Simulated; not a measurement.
The numbers below are computed, except where a source is named.
All-electron atom: Nd I in [Xe] 4f4 6s2 (the NIST ground configuration). Level of theory: non-relativistic Kohn-Sham, revPBE, spin-polarised, spherical densities, point nucleus; open shells are filled with parallel spins first (spin-orbit coupling, left out, can overturn this in heavy ions); relativity is left out, which matters for an element this heavy (a radial shooting solver on a logarithmic mesh with Libxc functionals).

Unscreened Slater integrals over Kohn-Sham orbitals (hartree). They are taken over the spin-up orbitals. Empty in this configuration: 5d.

| integral | value |
|---|---|
| F0(6s,6s) | 0.19354 |
| F0(6s,4f) | 0.25194 |
| G3(6s,4f) | 0.0080685 |
| F0(6s,5p) | 0.24321 |
| G1(6s,5p) | 0.014451 |
| F0(6s,5s) | 0.24562 |
| G0(6s,5s) | 0.0084818 |
| F0(6s,5d) | 0.22338 |
| G2(6s,5d) | 0.066474 |
| F0(4f,4f) | 0.92756 |
| F2(4f,4f) | 0.42860 |
| F4(4f,4f) | 0.26657 |
| F6(4f,4f) | 0.19113 |
| F0(4f,5p) | 0.60961 |
| F2(4f,5p) | 0.21695 |
| G2(4f,5p) | 0.12169 |
| G4(4f,5p) | 0.092097 |
| F0(4f,5s) | 0.66768 |
| G3(4f,5s) | 0.12943 |
| F0(4f,5d) | 0.39932 |
| F2(4f,5d) | 0.096614 |
| F4(4f,5d) | 0.047623 |
| G1(4f,5d) | 0.053368 |
| G3(4f,5d) | 0.039820 |
| G5(4f,5d) | 0.029548 |
| F0(5p,5p) | 0.51448 |
| F2(5p,5p) | 0.27715 |
| F0(5p,5s) | 0.54394 |
| G1(5p,5s) | 0.37146 |
| F0(5p,5d) | 0.36985 |
| F2(5p,5d) | 0.16472 |
| G1(5p,5d) | 0.18718 |
| G3(5p,5d) | 0.11414 |
| F0(5s,5s) | 0.58017 |
| F0(5s,5d) | 0.38010 |
| G2(5s,5d) | 0.12162 |
| F0(5d,5d) | 0.30087 |
| F2(5d,5d) | 0.14709 |
| F4(5d,5d) | 0.094256 |

Derived for the open shells (J is the average intra-shell exchange parameter used in DFT+U). 4f: F4/F2 = 0.622, F6/F2 = 0.446, J = (286 F2 + 195 F4 + 250 F6)/6435 = 0.03455 hartree.

The run behind this took 0.19 s of wall time on one thread (processor not recorded).
